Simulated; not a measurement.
Consider the ligand exchange at the Si–N bond: `CO[SiH](N)O[SiH3]` + H–F → `CO[SiH](F)O[SiH3]` + NH₃.

Gas-phase electronic energies from the program, PBE0-D4/def2-TZVP geometries. CCSD(T)/CBS is the MP2 limit (def2-TZVPP, def2-QZVPP) plus CCSD(T) − MP2 in def2-TZVPP, frozen cores. This one scheme is used for every species. Each species was taken in one conformer, which may not be the lowest.

```json
{"species": "`CO[SiH](N)O[SiH3]`", "CCSD/CBS(def2) energy (Eh)": "-826.80122"}
{"species": "H–F", "CCSD/CBS(def2) energy (Eh)": "-100.38944"}
{"species": "`CO[SiH](F)O[SiH3]`", "CCSD/CBS(def2) energy (Eh)": "-870.72481"}
{"species": "NH₃", "CCSD/CBS(def2) energy (Eh)": "-56.50119"}
```

Task: Work out ΔE.

Result: ΔE = (-870.72481) + (-56.50119) − (-826.80122) − (-100.38944) = -0.03534 Eh = -0.96 eV. CCSD(T)/CBS gives -0.94 eV.

Largest T1 diagnostic among the species: 0.011.

In def2-TZVPP, CCSD(T) changes the Hartree–Fock value by +0.18 eV (the triples alone add +0.03 eV) and MP2 changes it by +0.21 eV. The D4 term adds +0.09 eV with B3LYP and +0.05 eV with PBE0; it sums over pairs of atoms, weighted by their polarisabilities, and B3LYP, whose exchange is more repulsive, gets the larger term.

B3LYP here is the variant with VWN-RPA as its local correlation; programs differ in this.

Wall times of runs on species here (2 to 15 atoms): PBE0-D4/def2-TZVPP single point (4 runs), 0.15 to 8 s each on 2 threads, plus one NVIDIA H100 GPU for 2 of the runs; PBE0-D4/def2-TZVP relaxation (4 runs), 0.76 to 98 s each on 2 threads, plus one NVIDIA H100 GPU for 2 of the runs. The processor was AMD EPYC 7R13 (where recorded). Some hosts and some GPUs were shared, and the program was a development build.
